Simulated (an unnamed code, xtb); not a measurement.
## Relative energy of two isomers of C8H6S

We compare I, `S=C=Cc1ccccc1`, a singlet, with II, `S=C1CC=C2C=CC=C12`, a singlet. Both are isolated molecules in the gas phase, relaxed with PBE-D3(BJ)/def2-SVP; the shapes shown needn't be the lowest conformers.

I (Å):

```yaml
atoms:
  - { symbol: C, position_ang: [-0.8346, 1.7973, -1.7143] }
  - { symbol: C, position_ang: [0.3454, 1.2368, -1.9740] }
  - { symbol: C, position_ang: [1.1071, 0.3514, -1.0853] }
  - { symbol: C, position_ang: [0.6378, -0.0124, 0.2008] }
  - { symbol: C, position_ang: [1.3912, -0.8588, 1.0206] }
  - { symbol: C, position_ang: [2.6282, -1.3632, 0.5816] }
  - { symbol: C, position_ang: [3.1033, -1.0095, -0.6910] }
  - { symbol: C, position_ang: [2.3531, -0.1621, -1.5167] }
  - { symbol: S, position_ang: [-2.2245, 2.4552, -1.4040] }
  - { symbol: H, position_ang: [0.7828, 1.4713, -2.9619] }
  - { symbol: H, position_ang: [-0.3294, 0.3768, 0.5545] }
  - { symbol: H, position_ang: [1.0088, -1.1295, 2.0167] }
  - { symbol: H, position_ang: [3.2178, -2.0287, 1.2297] }
  - { symbol: H, position_ang: [4.0701, -1.3975, -1.0468] }
  - { symbol: H, position_ang: [2.7323, 0.1110, -2.5138] }
```

II (Å):

```xyz
15

C     0.1268   -0.1408   -1.7596
C    -0.8914    0.1351   -0.6338
C    -0.0541    0.4336    0.5834
C     1.2747    0.3577    0.2711
C     2.6016    0.4962    0.8344
C     3.4935    0.2422   -0.2014
C     2.7800   -0.0600   -1.4343
C     1.4236    0.0084   -1.1538
S    -0.2733   -0.5230   -3.3155
H    -1.5666   -0.7385   -0.4885
H    -1.5666    0.9769   -0.9090
H    -0.4814    0.6749    1.5696
H     2.8563    0.7504    1.8705
H     4.5891    0.2640   -0.1122
H     3.2395   -0.2974   -2.4026
```

Quicker runs give these differences E(II) − E(I): GFN2-xTB +9.5 kJ/mol; HF/STO-3G +34.9 kJ/mol (at GFN2-xTB geometries); r2SCAN-D4/def2-SVP +54.0 kJ/mol (at GFN2-xTB geometries).

**Question.** Estimate E(II) − E(I) at the level CCSD(T)/def2-SVP + ΔMP2/def2-TZVPP.

**Answer.** Calculated at CCSD(T)/def2-SVP + ΔMP2/def2-TZVPP: E(II) − E(I) = +51.7 kJ/mol, so structure I lies lower.

Level by level:

```csv
level,geometry,E(II) − E(I) (kJ/mol),departure from the last row (kJ/mol),"job, with rough time for the two"
GFN2-xTB,GFN2-xTB,+9.5,−42.2,optimisation
HF/STO-3G,GFN2-xTB,+34.9,−16.7,"single point, 0.48 s"
r2SCAN-D4/def2-SVP,GFN2-xTB,+54.0,+2.3,"single point, 4.2 s"
PBE-D3(BJ)/def2-SVP,PBE-D3(BJ)/def2-SVP,+48.5,−3.2,"optimisation, 18 s"
HF/def2-SVP,PBE-D3(BJ)/def2-SVP,+74.5,+22.8,part of the CCSD(T) run
MP2/def2-SVP,PBE-D3(BJ)/def2-SVP,+56.2,+4.6,part of the CCSD(T) run
CCSD(T)/def2-SVP,PBE-D3(BJ)/def2-SVP,+52.6,+0.9,single point
CCSD(T)/def2-SVP + ΔMP2/def2-TZVPP,PBE-D3(BJ)/def2-SVP,+51.7,,"single point, 2.1 min"
```

As drawn, II has 5 C–C, 2 C=C in place of 6 C∷C (∷ is an aromatic bond). Structure I has a 6-membered ring (with an aromatic ring), II 2 5-membered rings.

None of the levels shown reverses the order. The largest departure from CCSD(T)/def2-SVP + ΔMP2/def2-TZVPP is that of GFN2-xTB, 42.2 kJ/mol. The last row adds to CCSD(T) the change of the MP2 difference between the two basis sets, here −0.9 kJ/mol.

With thermal terms from frequencies at re-optimised GFN2-xTB minima (ideal gas, soft modes damped towards free rotors, one conformer each, 298.15 K, 1 atm): the zero-point term adds +2.2 kJ/mol; ΔH is +51.8 and ΔG +57.5 kJ/mol.

The correlated steps freeze 13 core orbitals. Codes used: unnamed code, xtb 6.7.1; the last row on 4 threads of Arm Neoverse V2 on a shared host.

Wall times with 15 atoms in the input: unnamed code (10 runs), 0.22 to 50 s each. They ran on 4 threads of Arm Neoverse V2. Each time covers all that its run computed. The machines were shared, and the unnamed code was a development build.
